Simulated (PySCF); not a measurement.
CSi₂, neutral, multiplicity 1. Atoms are numbered in the order given.

```xyz
3

Si     0.0000     0.0000    -1.6915
C      0.0000     0.0000     0.0000
Si     0.0000     0.0000     1.6915
```
Charge 0, spin multiplicity 1.

Coordinates come from a r2SCAN-D4/def2-TZVP optimisation. A frequency run showed that this geometry is not a minimum.

Computed with PBE/def2-TZVPD run with PySCF.

Mulliken values depend strongly on the basis, most of all with diffuse functions as here. ESP charges are fitted to the potential on shells at 1.4 to 2.0 van der Waals radii. Atomic charges (e):

```csv
atom,Mulliken,ESP fit,IAO,meta-Löwdin
Si1,-0.07,(withheld),0.40,0.32
C2,0.13,(withheld),-0.80,-0.64
Si3,-0.07,(withheld),0.40,0.32
```

Some entries are withheld; supply them. (An estimate is asked for; the answer gives what the named calculation found.)


- Si1, ESP fit: 0.04
- C2, ESP fit: -0.08
- Si3, ESP fit: 0.04
